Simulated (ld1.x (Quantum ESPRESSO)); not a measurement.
**Cu (Z = 29): PAW pseudisation with LDA (PZ), scalar-relativistic reference atom.**

The input file (ld1.x (Quantum ESPRESSO) 7.5):

```
&input
   title='Cu', zed=29., rel=1, dft='PZ', iswitch=3,
   config='[Ar] 3d10 4s0.75 4p0.25',
   nld=3, rlderiv=3.85, eminld=-2.0, emaxld=5.0, deld=0.02
 /
 &inputp
   pseudotype=3, lpaw=.true., tm=.true., lloc=-2, rcloc=1.10,
   nlcc=.true., new_core_ps=.true., rcore=0.65,
   which_augfun='BESSEL', rmatch_augfun=0.70,
   file_pseudopw='Cu.UPF', file_wfcaegen='ae.wfc', file_wfcncgen='nc.wfc', file_beta='beta', file_chi='chi', file_wfcusgen='us.wfc'
 /
6
4S  1  0   0.75   0.00  1.65  2.20  0.0
4S  1  0   0.00   1.70  1.65  2.20  0.0
4P  2  1   0.25   0.00  2.80  3.55  0.0
4P  2  1   0.00   2.35  2.80  3.55  0.0
3D  3  2  10.00   0.00  0.75  0.90  0.0
3D  3  2   0.00   0.05  0.75  0.90  0.0
 &test
   configts(1)='3d10 4s0.75 4p0.25'
 /
```

Command:

```bash
ld1.x < Cu.in > Cu.out
```

Resulting log (shortened: banner, matrices, multipoles, cross overlaps and the repeated all-electron block are left out):

```
Program LD1 v.7.5
     --------------------------- All-electron run ----------------------------

     Cu
     scalar relativistic calculation

     atomic number is 29.00
     dft =PZ   lsd =0 sic =0 latt =0  beta=0.20 tr2=1.0E-14
     Exchange-correlation= PZ
                           (   1   1   0   0   0   0   0)
     mesh =1199 r(mesh) = 100.25372 a.u. xmin = -7.00 dx = 0.01250
     1 Ry =  13.60569312 eV, c = 137.03599908

     n l     nl                  e(Ry)          e(Ha)          e(eV)
     1 0     1S 1( 2.00)      -649.2843      -324.6421     -8833.9627
     2 0     2S 1( 2.00)       -77.9784       -38.9892     -1060.9503
     2 1     2P 1( 6.00)       -67.3973       -33.6987      -916.9875
     3 0     3S 1( 2.00)        -8.4328        -4.2164      -114.7338
     3 1     3P 1( 6.00)        -5.3374        -2.6687       -72.6190
     3 2     3D 1(10.00)        -0.4340        -0.2170        -5.9049
     4 0     4S 1( 0.75)        -0.3886        -0.1943        -5.2865
     4 1     4P 1( 0.25)        -0.0836        -0.0418        -1.1369

     final scf error:  9.1E-15 reached in  33 iterations

     Etot =   -3304.442727 Ry,   -1652.221363 Ha,  -44959.233684 eV

     Ekin =    3352.215965 Ry,    1676.107982 Ha,   45609.221698 eV
     Encl =   -7960.954323 Ry,   -3980.477161 Ha, -108314.301484 eV
     Eh   =    1434.055462 Ry,     717.027731 Ha,   19511.318541 eV
     Exc  =    -129.759831 Ry,     -64.879915 Ha,   -1765.472439 eV

     normalization and overlap integrals

     s(1S/1S) =  1.000000  <r> =   0.0522  <r2> =    0.0037  r(max) =   0.0341
     s(2S/2S) =  1.000000  <r> =   0.2357  <r2> =    0.0655  r(max) =   0.1960
     s(2P/2P) =  1.000000  <r> =   0.2066  <r2> =    0.0524  r(max) =   0.1585
     s(3S/3S) =  1.000000  <r> =   0.7134  <r2> =    0.5891  r(max) =   0.6112
     s(3P/3P) =  1.000000  <r> =   0.7504  <r2> =    0.6673  r(max) =   0.6189
     s(3D/3D) =  1.000000  <r> =   1.0424  <r2> =    1.5496  r(max) =   0.5961
     s(4S/4S) =  1.000000  <r> =   2.8673  <r2> =    9.7019  r(max) =   2.2428
     s(4P/4P) =  1.000000  <r> =   4.8423  <r2> =   29.0245  r(max) =   3.4305

     ------------------------ End of All-electron run ------------------------

     --------------------- Generating PAW atomic setup --------------------

      Generating local potential from pseudized AE potential:
      Matching radius rcloc =   1.1000
      Enforcing V''(0)=0 (lloc=-2)

      Local pseudo, rcloc= 1.114 Estimated cut-off energy=    25.81 Ry

      Computing core charge for nlcc:

       r > 0.65 : true rho core
      Core charge pseudized with two Bessel functions
      Integrated core pseudo-charge :   9.38
      Wfc-us  4S rcutus= 2.187  Estimated cut-off energy=     9.23 Ry
      Wfc-us  4S rcutus= 2.187  Estimated cut-off energy=    13.77 Ry
      Wfc-us  4P rcutus= 3.517  Estimated cut-off energy=     6.06 Ry
      Wfc-us  4P rcutus= 3.517  Estimated cut-off energy=     6.05 Ry
      Wfc-us  3D rcutus= 0.889  Estimated cut-off energy=   143.39 Ry
      Wfc-us  3D rcutus= 0.889  Estimated cut-off energy=   145.16 Ry

     Required augmentation: BESSEL   radius:    0.700000
     Suggested rho cutoff for augmentation: 201.86 Ry

     Estimated PAW energy = -207.690007 Ryd

     ------------------- End of pseudopotential generation -------------------

     Computing logarithmic derivative in   3.86311
     Computing logarithmic derivative in   3.86311
     Computing the partial wave expansion
     R is outside the sphere for l=    0 j= 0.00
     R is outside the sphere for l=    0 j= 0.00
     R is outside the sphere for l=    1 j= 0.00
     R is outside the sphere for l=    1 j= 0.00
     R is outside the sphere for l=    2 j= 0.00
     R is outside the sphere for l=    2 j= 0.00

     ---------------------- Testing the pseudopotential ----------------------

     Cu
     scalar relativistic calculation

     atomic number is 29.00   valence charge is 11.00
     dft = SLA  PZ   NOGX NOGC   lsd =0 sic =0 latt =0  beta=0.20 tr2=1.0E-14
     mesh =1199 r(mesh) = 100.25372 xmin = -7.00 dx = 0.01250

     n l     nl             e AE (Ry)        e PS (Ry)    De AE-PS (Ry)
     3 2     3D   1(10.00)       -0.43400       -0.43405        0.00004
     1 0     4S   1( 0.75)       -0.38855       -0.38857        0.00002
     2 1     4P   1( 0.25)       -0.08356       -0.08357        0.00001

     eps = 1.4E-15  iter =  6

     Etot =   -3304.442727 Ry,   -1652.221363 Ha,  -44959.233684 eV
     Etotps =  -207.690057 Ry,    -103.845029 Ha,   -2825.767186 eV

     Ekin =     188.044239 Ry,      94.022120 Ha,    2558.472212 eV
     Encl =    -366.086020 Ry,    -183.043010 Ha,   -4980.854052 eV
     Ehrt =     100.111501 Ry,      50.055751 Ha,    1362.086366 eV
     Ecxc =    -129.759777 Ry,     -64.879889 Ha,   -1765.471712 eV
     (Ecc =     -19.080468 Ry,      -9.540234 Ha,    -259.602996 eV)

     ---------------------- End of pseudopotential test ----------------------
```

Generation and configuration tests took about 3.7 s on one core of a shared server CPU.

Transferability test of the new file with ld1.x, input:

```
&input
   title='Cu', zed=29., rel=1, dft='PZ', iswitch=2,
   config='[Ar] 3d10 4s0.75 4p0.25'
 /
 &test
   file_pseudo='Cu.UPF', nconf=10,
   configts(1)='3d10 4s0.75 4p0.25',
   configts(2)='3d10 4s1 4p0',
   configts(3)='3d10 4s0 4p0',
   configts(4)='3d9 4s0 4p0',
   configts(5)='3d8 4s0 4p0',
   configts(6)='3d9 4s1 4p1',
   configts(7)='3d9 4s2 4p0',
   configts(8)='3d10 4s0 4p1',
   configts(9)='3d10 4s0.75 4p0.25', lsdts(9)=1,
   configts(10)='3d10 4s1 4p0', lsdts(10)=1
 /
```

```bash
ld1.x < Cu.test.in > Cu.test.out
```

Pseudopotential blocks of its output, shortened (energy terms left out; the distinct warnings before each block abridged to one line each):

```
     ---------------------- Testing the pseudopotential ----------------------

     n l     nl             e AE (Ry)        e PS (Ry)    De AE-PS (Ry)
     3 2     3D   1(10.00)       -0.43400       -0.43405        0.00004
     1 0     4S   1( 0.75)       -0.38855       -0.38857        0.00002
     2 1     4P   1( 0.25)       -0.08356       -0.08357        0.00001

     eps = 2.1E-15  iter =  6

     Etot =   -3304.442727 Ry,   -1652.221363 Ha,  -44959.233684 eV
     Etotps =  -207.690057 Ry,    -103.845029 Ha,   -2825.767187 eV

     ---------------------- End of pseudopotential test ----------------------

          ---------------------- Testing the pseudopotential ----------------------

     n l     nl             e AE (Ry)        e PS (Ry)    De AE-PS (Ry)
     3 2     3D   1(10.00)       -0.39133       -0.39165        0.00032
     1 0     4S   1( 1.00)       -0.35756       -0.35742       -0.00013
     2 1     4P   1( 0.00)       -0.05769       -0.05767       -0.00003

     eps = 1.1E-15  iter = 10

     Etot =   -3304.518170 Ry,   -1652.259085 Ha,  -44960.260135 eV
     Etotps =  -207.765500 Ry,    -103.882750 Ha,   -2826.793632 eV
     dEtot_ae =      -0.075443 Ry
     dEtot_ps =      -0.075442 Ry,   Delta E=      -0.000000 Ry

     ---------------------- End of pseudopotential test ----------------------

          ---------------------- Testing the pseudopotential ----------------------

     n l     nl             e AE (Ry)        e PS (Ry)    De AE-PS (Ry)
     3 2     3D   1(10.00)       -1.02947       -1.02931       -0.00016
     1 0     4S   1( 0.00)       -0.89362       -0.88987       -0.00375
     2 1     4P   1( 0.00)       -0.48749       -0.48148       -0.00600  !

     eps = 7.7E-15  iter = 12

     Etot =   -3303.898252 Ry,   -1651.949126 Ha,  -44951.825730 eV
     Etotps =  -207.147260 Ry,    -103.573630 Ha,   -2818.382050 eV
     dEtot_ae =       0.544475 Ry
     dEtot_ps =       0.542798 Ry,   Delta E=       0.001677 Ry

     ---------------------- End of pseudopotential test ----------------------

          ---------------------- Testing the pseudopotential ----------------------

     n l     nl             e AE (Ry)        e PS (Ry)    De AE-PS (Ry)
     3 2     3D   1( 9.00)       -2.20362       -2.21743        0.01381  !
     1 0     4S   1( 0.00)       -1.65738       -1.65464       -0.00274
     2 1     4P   1( 0.00)       -1.13097       -1.12923       -0.00173

     eps = 6.0E-15  iter = 10

     Etot =   -3302.304289 Ry,   -1651.152145 Ha,  -44930.138757 eV
     Etotps =  -205.548107 Ry,    -102.774054 Ha,   -2796.624466 eV
     dEtot_ae =       2.138438 Ry
     dEtot_ps =       2.141950 Ry,   Delta E=      -0.003513 Ry

     ---------------------- End of pseudopotential test ----------------------

          Warning: n=3, l=2 expected 0 nodes, found 1
     ---------------------- Testing the pseudopotential ----------------------

     n l     nl             e AE (Ry)        e PS (Ry)    De AE-PS (Ry)
     3 2     3D   1( 8.00)       -3.61951       -3.67483        0.05531  !
     1 0     4S   1( 0.00)       -2.54486       -2.55663        0.01177  !
     2 1     4P   1( 0.00)       -1.91208       -1.92026        0.00818  !

     eps = 5.5E-17  iter =  9

     Etot =   -3299.411094 Ry,   -1649.705547 Ha,  -44890.774829 eV
     Etotps =  -202.622857 Ry,    -101.311428 Ha,   -2756.824406 eV
     dEtot_ae =       5.031633 Ry
     dEtot_ps =       5.067201 Ry,   Delta E=      -0.035568 Ry

     ---------------------- End of pseudopotential test ----------------------

          ---------------------- Testing the pseudopotential ----------------------

     n l     nl             e AE (Ry)        e PS (Ry)    De AE-PS (Ry)
     3 2     3D   1( 9.00)       -0.86955       -0.87114        0.00159
     1 0     4S   1( 1.00)       -0.54219       -0.54430        0.00210
     2 1     4P   1( 1.00)       -0.16621       -0.16933        0.00312

     eps = 1.7E-15  iter = 20

     Etot =   -3304.008496 Ry,   -1652.004248 Ha,  -44953.325676 eV
     Etotps =  -207.256793 Ry,    -103.628396 Ha,   -2819.872317 eV
     dEtot_ae =       0.434231 Ry
     dEtot_ps =       0.433265 Ry,   Delta E=       0.000966 Ry

     ---------------------- End of pseudopotential test ----------------------

          ---------------------- Testing the pseudopotential ----------------------

     n l     nl             e AE (Ry)        e PS (Ry)    De AE-PS (Ry)
     3 2     3D   1( 9.00)       -0.71965       -0.71919       -0.00045
     1 0     4S   1( 2.00)       -0.44448       -0.44805        0.00357
     2 1     4P   1( 0.00)       -0.09477       -0.09851        0.00374

     eps = 3.5E-16  iter = 22

     Etot =   -3304.370942 Ry,   -1652.185471 Ha,  -44958.256995 eV
     Etotps =  -207.618683 Ry,    -103.809341 Ha,   -2824.796084 eV
     dEtot_ae =       0.071785 Ry
     dEtot_ps =       0.071375 Ry,   Delta E=       0.000411 Ry

     ---------------------- End of pseudopotential test ----------------------

          ---------------------- Testing the pseudopotential ----------------------

     n l     nl             e AE (Ry)        e PS (Ry)    De AE-PS (Ry)
     3 2     3D   1(10.00)       -0.54411       -0.54245       -0.00166
     1 0     4S   1( 0.00)       -0.46441       -0.46488        0.00047
     2 1     4P   1( 1.00)       -0.13637       -0.13672        0.00035

     eps = 2.6E-15  iter = 13

     Etot =   -3304.205276 Ry,   -1652.102638 Ha,  -44956.003006 eV
     Etotps =  -207.452473 Ry,    -103.726237 Ha,   -2822.534687 eV
     dEtot_ae =       0.237450 Ry
     dEtot_ps =       0.237584 Ry,   Delta E=      -0.000134 Ry

     ---------------------- End of pseudopotential test ----------------------

          ---------------------- Testing the pseudopotential ----------------------

     n l     nl             e AE (Ry)        e PS (Ry)    De AE-PS (Ry)
     3 2     3D   1( 5.00)       -0.43211       -0.43213        0.00002
     1 0     4S   1( 0.75)       -0.40723       -0.40737        0.00015
     2 1     4P   1( 0.25)       -0.09654       -0.09666        0.00012
     3 2     3D   2( 5.00)       -0.42295       -0.42275       -0.00020
     1 0     4S   2( 0.00)       -0.35514       -0.35485       -0.00029
     2 1     4P   2( 0.00)       -0.05821       -0.05802       -0.00019

     eps = 5.4E-15  iter = 12

     Etot =   -3304.454479 Ry,   -1652.227239 Ha,  -44959.393579 eV
     Etotps =  -207.701910 Ry,    -103.850955 Ha,   -2825.928450 eV
     dEtot_ae =      -0.011752 Ry
     dEtot_ps =      -0.011853 Ry,   Delta E=       0.000101 Ry

     ---------------------- End of pseudopotential test ----------------------

          ---------------------- Testing the pseudopotential ----------------------

     n l     nl             e AE (Ry)        e PS (Ry)    De AE-PS (Ry)
     3 2     3D   1( 5.00)       -0.39215       -0.39250        0.00035
     1 0     4S   1( 1.00)       -0.37955       -0.37952       -0.00002
     2 1     4P   1( 0.00)       -0.07165       -0.07169        0.00005
     3 2     3D   2( 5.00)       -0.38135       -0.38148        0.00012
     1 0     4S   2( 0.00)       -0.32405       -0.32358       -0.00047
     2 1     4P   2( 0.00)       -0.03555       -0.03532       -0.00023

     eps = 3.9E-15  iter = 19

     Etot =   -3304.531666 Ry,   -1652.265833 Ha,  -44960.443764 eV
     Etotps =  -207.779111 Ry,    -103.889555 Ha,   -2826.978819 eV
     dEtot_ae =      -0.088939 Ry
     dEtot_ps =      -0.089053 Ry,   Delta E=       0.000114 Ry

     ---------------------- End of pseudopotential test ----------------------
```
